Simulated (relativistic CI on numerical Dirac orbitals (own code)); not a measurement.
# Pa71+: q coefficients and field-shift factors

These numbers are calculated, not measured: Dirac-Coulomb-Breit CI, separate exchange-only KLI orbitals for each configuration, derivatives by finite differences, unscaled Slater integrals, QED left out (own radial code, finite nucleus).

Configuration list (outside the closed core [Ne]): 3s2 3p6 3d2, 3s2 3p5 3d3, 3s2 3p4 3d4, 3s 3p6 3d3, 3s 3p5 3d4, 3s2 3p6 3d 4s, 3s2 3p6 3d 4p, 3s2 3p6 4s2. Levels of other configurations are missing.

With x = (α/α₀)² − 1 an excitation energy changes as ω = ω₀ + qx; K = 2q/ω₀ is the relative enhancement. Terms are leading LS components, so labels can repeat. The field-shift factor is F = δν/δ⟨r²⟩ for the transition from the lowest level.

Lowest level 3s2 3p6 3d2 3F_2.

```
            Level  ω₀ (cm⁻¹)   q (cm⁻¹)  F (GHz/fm²)
 3s2 3p6 3d2 3P_0     258332      33630         3.29
 3s2 3p6 3d2 3F_3    1567112  1.652e+06          107
 3s2 3p6 3d2 3P_2    1676336  1.656e+06          105
 3s2 3p6 3d2 1G_4    1713610  1.646e+06          108
 3s2 3p6 3d2 3P_1    1735648  1.676e+06          105
3s2 3p5 3d3 3D°_2    2966108     274500         74.8
3s2 3p5 3d3 3P°_1    3037084     303800         75.4
3s2 3p5 3d3 3P°_0    3065271     290500         71.6
3s2 3p5 3d3 3F°_3    3072785     263700         77.6
 3s2 3p6 3d2 3F_4    3216953  3.302e+06          212
 3s2 3p6 3d2 1D_2    3311005  3.322e+06          212
 3s2 3p6 3d2 1S_0    3560776  3.334e+06          218
3s2 3p5 3d3 5F°_3    4428142  1.909e+06          186
```

At this charge energies of transitions that change n are usually good to better than 1 %, and those within a shell (Δn = 0) to a few per cent.

**Question.** Which transition from the lowest level has the largest |K|?

**Answer.** 3s2 3p6 3d2 3F_3 at 1567112 cm⁻¹, K = 2.11.
